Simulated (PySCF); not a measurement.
Gas-phase reaction: InH3 + 5 C2H2 (acetylene) + Cl2 → InHCl2 + 2 C5H6 (cyclopentadiene)

Computed with PySCF (xtb for GFN2) and rigid-rotor harmonic-oscillator thermochemistry at 1 bar. † marks an energy on the PBE0/def2-TZVP geometry and frequencies; other levels use their own. All species are closed-shell singlets. B3LYP is the form with VWN-RPA correlation. In: scalar-relativistic def2 core potential, no spin-orbit coupling. InH3, InHCl2: computed as isolated molecules; such fragments, hydroxides, amides, oligomers or adducts are transient or little studied in the gas. The harmonic model lacks anharmonicity and excited electronic states, which grow with temperature; levels with a mode under 35 cm⁻¹ are left out. Soft modes under 120 cm⁻¹ make the harmonic entropy rough for InHCl2. Warning, point group unlike the PBE0 one: C5H6 (cyclopentadiene) (GFN2-xTB).

ΔH° and ΔS° at 298 K: B3LYP/def2-TZVP† -1235 kJ, -593 J/K; GFN2-xTB -1354 kJ, -586 J/K; PBE/def2-TZVP† -1341 kJ, -593 J/K.

With the heat capacities included, give log10 K (1 bar) at 500, 600, 800, 1000, 2500 K from B3LYP/def2-TZVP†, GFN2-xTB, PBE/def2-TZVP†.


```csv
T (K),B3LYP/def2-TZVP†,GFN2-xTB,PBE/def2-TZVP†
500,97.6,110.4,108.7
600,75.9,86.6,85.1
800,48.6,56.7,55.6
1000,32.3,38.8,37.8
2500,-6.5,-3.6,-4.3
```
